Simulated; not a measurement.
Reaction (formal exchange of groups at a Te–Si bond): `F[SiH2][TeH]` + `FC1CO1` → `FC1([TeH])CO1` + `F[SiH3]`

Calculated with an electronic-structure code (gas phase, PBE0-D4/def2-TZVP geometries, no zero-point term in ΔE). CCSD(T)/CBS adds triple-zeta CCSD(T) − MP2 to the extrapolated MP2 energy (def2 sets, frozen cores). This one scheme is used for every species. def2 core potentials past Kr. For Te outer-core shells are correlated without core-valence functions, which leaves a few kJ/mol of doubt a bond.

```tsv
species	HF/def2-TZVPP energy (Eh)
`F[SiH2][TeH]`	-657.25768
`FC1CO1`	-251.83712
`FC1([TeH])CO1`	-518.81669
`F[SiH3]`	-390.23211
```

**Question.** Work out ΔE.

**Answer.** ΔE = (-518.81669) + (-390.23211) − (-657.25768) − (-251.83712) = 0.04600 Eh = +1.25 eV. CCSD(T)/CBS gives +1.12 eV.

Largest T1 diagnostic among the species: 0.012.

From BLYP to BHLYP (50 % exact exchange), in def2-TZVPP and without D4, ΔE moves by +0.12 eV. Leaving LDA and LC-ωPBE aside and taking each functional with its dispersion term where it has one, the values, not all of them listed here, spread over 0.20 eV, from BLYP-D4 to r2SCAN0-D4.

Wall-clock times of runs on species here (5 to 8 atoms): BLYP-D4/def2-TZVPP single point (4 runs), 0.55 to 2.2 s each; PBE0-D4/def2-TZVP vibrational analysis (4 runs), 7.5 s to 2 min each. They ran on 2 to 4 threads of Arm Neoverse V1 or Arm Neoverse V2 (where recorded). Some hosts were shared with other jobs. The program was a development build.
